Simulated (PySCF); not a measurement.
C2H9AlOSi (SMILES [CH3][Al]([CH3])[O][SiH3]), singlet, geometry from GFN2-xTB (such geometries of metal compounds can be far from the true shape).

The PySCF input:
```python
from pyscf import gto, scf, dft

mol = gto.Mole()
mol.atom = '''
    Al    0.16418219    0.80306897    0.52935491
    C     1.71992852    1.91197601   -0.04275149
    H     2.65378921    1.34370309    0.00714559
    H     1.85268461    2.80857798    0.56567260
    H     1.61632416    2.23576822   -1.08292934
    C    -1.10034460    1.11363958    2.03992938
    H    -1.09292977    0.27495355    2.74276804
    H    -2.13109745    1.20242795    1.68352884
    H    -0.87444355    2.01710462    2.60931924
    O    -0.12203492   -0.58596264   -0.38609585
    Si   -0.39320375   -1.92451346   -1.27014763
    H    -1.59910444   -2.56410911   -0.74057254
    H     0.78190080   -2.78542267   -1.12070468
    H    -0.57786386   -1.49570395   -2.65807554
'''
mol.basis = 'def2-sv(p)'
mol.verbose = 4
mol.build()

mf = dft.RKS(mol)
mf.xc = 'b3lyp'
mf.kernel()
```

### Question
What HOMO energy does B3LYP/def2-SV(P) run with PySCF give?

### Answer
-7.21 eV

### Question
Give the total energy at the level B3LYP/def2-SV(P).

### Answer
-688.6171 Eh

### Question
Estimate the Mulliken (on the basis functions themselves) charges in atom order that B3LYP/def2-SV(P) returns for this input.

### Answer
Al1 0.85, C2 -0.62, H3 0.12, H4 0.12, H5 0.12, C6 -0.62, H7 0.12, H8 0.12, H9 0.12, O10 -0.59, Si11 0.47, H12 -0.07, H13 -0.08, H14 -0.08

### Question
Estimate the number of basis functions that B3LYP/def2-SV(P) returns for this input.

### Answer
96

### Question
Give the HOMO-LUMO gap at the level B3LYP/def2-SV(P).

### Answer
6.89 eV

### Question
What nuclear repulsion energy does B3LYP/def2-SV(P) give?

### Answer
269.1229 Eh
